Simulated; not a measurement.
These are the eigenvalues of the occupied orbitals of an atom or ion with whole-number occupations (eV). Method: scalar-relativistic Kohn-Sham, r2SCAN, spin-polarised, spherical densities, finite nucleus; meta-GGA in the generalised Kohn-Sham scheme; Fermi nuclear charge, rms radius of each element as measured or else 0.836 A^(1/3) + 0.57 fm; computed with a radial shooting solver on a logarithmic mesh with Libxc functionals.

orbital  eigenvalue
1s up     -95991.26
1s down   -95991.15
2s up     -17450.64
2s down   -17450.63
2p up     -14846.43
2p down   -14846.37
3s up     -4285.076
3s down   -4285.043
3p up     -3543.220
3p down   -3543.174
3d up     -2818.475
3d down   -2818.428
4s up     -1031.525
4s down   -1031.432
4p up     -787.5798
4p down   -787.4866
4d up     -514.2320
4d down   -514.1247
4f up     -215.7473
4f down   -215.6243
5s up     -208.9591
5s down   -208.6747
5p up     -138.6671
5p down   -138.4850
5d up      -59.7044
5d down    -59.3075
6s up      -38.9239
6s down    -35.9171
6p up      -24.5221

Which element is it, and in what charge state? The configuration may be excited. Open shells, if any, are filled with parallel spins first.

Answer. Z = 85, astatine, charge +2: At2+ in [Hg] 6p3. The list shows which subshells hold electrons but not how many an open one holds; the 1s level, -3527.6 hartree, gives Z - s = 84.0 by -(Z - s)^2/2, which with screening and relativity narrows Z to a few neighbours, and the depths of the outer levels then fix element, charge and occupations together.

Time and hardware: the run behind this needed 0.33 s of wall time on one thread (processor not recorded).
